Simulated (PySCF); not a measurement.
Isomers of C4H9FSi, mass 104.046 u with the commonest isotopes. Method: wB97X-D/def2-SVPD in PySCF (dipole) on a GFN2-xTB geometry, gas phase. One conformer each, none proved a minimum here; rigid rotors.

Question: Order these by radius of gyration √(Σ m r²/M), smallest first.
A. `[F:1][SiH:2]1[CH2:3][CH2:4][CH2:5][CH2:6]1` with F1–Si2–C3–C4 -128°, Si2–C3–C4–C5 38°, C3–C4–C5–C6 -51°, C4–C5–C6–Si2 37°
B. `[CH2:1]=[CH:2][CH2:3][Si@H:4]([CH3:5])[F:6]` with C1–C2–C3–Si4 107°, C2–C3–Si4–C5 -64°
C. `[CH3:1][Si@H:2]1[CH2:3][C@@H:4]([F:5])[CH2:6]1` with C1–Si2–C3–C4 127°, Si2–C3–C4–F5 -135°, C3–C4–C6–Si2 15°, C1–Si2–C6–C4 -127°
D. `[F:1][CH2:2][C@@H:3]1[CH2:4][CH2:5][SiH2:6]1` with F1–C2–C3–C4 64°, C2–C3–C4–C5 -136°, C3–C4–C5–Si6 13°, C4–C5–Si6–C3 -11°, C2–C3–Si6–C5 130°

Answer: A (1.693 Å), D (1.730 Å), C (1.842 Å), B (1.955 Å).

Question: Order these by out-of-plane moment Σ m c² = (Ia + Ib − Ic)/2, smallest first.
A. `[CH3:1][C@@H:2]1[SiH2:3][CH2:4][C@H:5]1[F:6]` with C1–C2–Si3–C4 -132°, C2–Si3–C4–C5 12°, Si3–C4–C5–F6 -136°, C1–C2–C5–C4 140°
B. `[CH2:1]=[CH:2][CH2:3][Si@H:4]([CH3:5])[F:6]` with C1–C2–C3–Si4 107°, C2–C3–Si4–C5 -64°
C. `[CH3:1][Si@H:2]1[CH2:3][C@@H:4]([F:5])[CH2:6]1` with C1–Si2–C3–C4 127°, Si2–C3–C4–F5 -135°, C3–C4–C6–Si2 15°, C1–Si2–C6–C4 -127°
D. `[F:1][SiH:2]1[CH2:3][CH2:4][CH2:5][CH2:6]1` with F1–Si2–C3–C4 -128°, Si2–C3–C4–C5 38°, C3–C4–C5–C6 -51°, C4–C5–C6–Si2 37°
E. `[F:1][CH2:2][C@@H:3]1[CH2:4][CH2:5][SiH2:6]1` with F1–C2–C3–C4 64°, C2–C3–C4–C5 -136°, C3–C4–C5–Si6 13°, C4–C5–Si6–C3 -11°, C2–C3–Si6–C5 130°

Answer: A (17.15 u·Å²), B (20.12 u·Å²), D (27.22 u·Å²), E (35.84 u·Å²), C (36.29 u·Å²).

Question: Order these by rotational constant B, smallest first.
A. `[F:1][CH2:2][C@@H:3]1[CH2:4][CH2:5][SiH2:6]1` with F1–C2–C3–C4 64°, C2–C3–C4–C5 -136°, C3–C4–C5–Si6 13°, C4–C5–Si6–C3 -11°, C2–C3–Si6–C5 130°
B. `[F:1][SiH:2]1[CH2:3][CH2:4][CH2:5][CH2:6]1` with F1–Si2–C3–C4 -128°, Si2–C3–C4–C5 38°, C3–C4–C5–C6 -51°, C4–C5–C6–Si2 37°
C. `[CH2:1]=[CH:2][CH2:3][Si@H:4]([CH3:5])[F:6]` with C1–C2–C3–Si4 107°, C2–C3–Si4–C5 -64°
D. `[CH3:1][C@@H:2]1[SiH2:3][CH2:4][C@H:5]1[F:6]` with C1–C2–Si3–C4 -132°, C2–Si3–C4–C5 12°, Si3–C4–C5–F6 -136°, C1–C2–C5–C4 140°
E. `[CH3:1][Si@H:2]1[CH2:3][C@@H:4]([F:5])[CH2:6]1` with C1–Si2–C3–C4 127°, Si2–C3–C4–F5 -135°, C3–C4–C6–Si2 15°, C1–Si2–C6–C4 -127°

Answer: C (1610 MHz), E (1656 MHz), A (2170 MHz), B (2303 MHz), D (2682 MHz).

```tsv
SMILES	point group	Ia (u·Å²)	Ib (u·Å²)	Ic (u·Å²)	κ	μa (D)	μb (D)	μc (D)
C[Si@H]1C[C@@H](F)C1	Cs	84.30	305.17	316.89	-0.97	2.17	0.00	0.63
C=CC[Si@H](C)F	C1	103.67	313.91	377.35	-0.85	1.36	0.90	0.40
FC[C@@H]1CC[SiH2]1	C1	114.38	232.88	275.58	-0.74	0.69	0.64	1.49
C[C@@H]1[SiH2]C[C@H]1F	C1	146.10	188.44	300.24	0.12	1.73	0.21	0.50
F[SiH]1CCCC1	C1	106.02	219.44	271.02	-0.70	1.82	0.07	0.83
```

Time and hardware: 5 timed runs behind this (TDDFT wB97X-D/def2-SVPD; inputs of 15 atoms) took 32 to 63 s of wall time each (median 38 s), on one thread of various Arm Neoverse and Intel Xeon processors (where recorded). Some hosts were shared, so the times are rough.
